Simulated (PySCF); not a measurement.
These 2 structures share the formula C4H5ClOSi. Computed with PySCF, PBE0-D3(BJ)/def2-SVP geometry optimisation, gas phase. Energies are electronic, without zero-point or thermal terms, for one conformer each. No frequencies were run at this level. Point groups hold within 0.08 Å.

Question: Order them by energy at this level, lowest first, and give relative energies in kcal/mol.
A. `O=C1[SiH2]CC=C1Cl`
B. `[Cl:1][Si@H:2]1[CH:3]=[CH:4][CH:5]=[CH:6][O:7]1` with Cl1–Si2–C3–C4 107°, C3–C4–C5–C6 4°, C5–C6–O7–Si2 -10°, Cl1–Si2–O7–C6 -106°

Answer: B (0.0), A (59.2).

As drawn, the lower has an Si–O bond, which the higher lacks; the higher has a C=O bond, which the lower lacks.

| SMILES | E (Eh) | E rel (kcal/mol) | dipole (D) | point group | A, B, C (MHz) |
| --- | --- | --- | --- | --- | --- |
| Cl[Si@H]1C=CC=CO1 | -979.48525 | 0.0 | 2.13 | C1 | 3485, 1356, 1157 |
| O=C1[SiH2]CC=C1Cl | -979.39084 | 59.2 | 4.15 | near Cs | 3215, 1371, 978.5 |

Q: How do the relative energies change in single points at B3LYP/pcSseg-1 (no added dispersion term) on the same geometries?

A: 
| SMILES | PBE0-D3(BJ)/def2-SVP (kcal/mol) | B3LYP/pcSseg-1 (kcal/mol) | shift |
| --- | --- | --- | --- |
| Cl[Si@H]1C=CC=CO1 | 0.0 | 0.0 | 0.0 |
| O=C1[SiH2]CC=C1Cl | 59.2 | 59.7 | +0.5 |

Each column counts from its own lowest isomer. The order is unchanged; the largest shift is 0.5 kcal/mol.

Wall-clock times with 12 atoms in the input: B3LYP/pcSseg-1 NMR shielding (2 runs), 15 to 16 s each; PBE0-D3(BJ)/def2-SVP geometry optimisation (2 runs), 56 to 78 s each. They ran on one thread of Arm Neoverse V1. This isn't a like-for-like benchmark. The hosts were shared with other jobs.
